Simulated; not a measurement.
Species: Np. Configuration: [Rn] 5f4 6d1 7s2. All-electron calculation, scalar-relativistic Kohn-Sham, PBEsol, spin-polarised, spherical densities, point nucleus; open shells are filled with parallel spins first (spin-orbit coupling, left out, can overturn this in heavy ions). Program: a radial shooting solver on a logarithmic mesh with Libxc functionals.

Normalised radial functions P(r) = r R(r), r in bohr:

r,6s down,5f down,6d up
0.001661,0.0930,0.0000,0.0000
0.002685,0.1161,0.0000,0.0001
0.004339,0.1318,0.0000,0.0003
0.007011,0.1231,0.0000,0.0012
0.01142,0.0636,0.0002,0.0040
0.01846,-0.0579,0.0011,0.0126
0.02983,-0.1839,0.0056,0.0353
0.04821,-0.1399,0.0252,0.0799
0.07791,0.1579,0.0925,0.1229
0.1269,0.2236,0.2546,0.0658
0.2051,-0.2960,0.4307,-0.1220
0.3315,-0.1073,0.2891,-0.1240
0.5357,0.5640,-0.3287,0.1966
0.8727,-0.3790,-0.8556,0.1736
1.41,-0.9955,-0.7706,-0.3363
2.279,-0.3920,-0.4084,-0.6098
3.683,-0.0386,-0.1485,-0.4612
6,-0.0006,-0.0364,-0.1886
9.697,0.0000,-0.0049,-0.0362

6s down: eigenvalue -48.504 eV, 5 radial nodes at r = 0.0151, 0.0621, 0.160, 0.352, 0.761 bohr, <r> = 1.44 bohr, 90 % of the charge inside 2.05 bohr. 5f down (empty): eigenvalue -2.832 eV, 1 radial node at r = 0.428 bohr, <r> = 1.44 bohr, 90 % of the charge inside 2.38 bohr. 6d up: eigenvalue -2.676 eV, 3 radial nodes at r = 0.153, 0.407, 1.05 bohr, <r> = 3.13 bohr, 90 % of the charge inside 4.95 bohr.

Run time: the run behind this needed 0.38 s on one thread (processor not recorded).
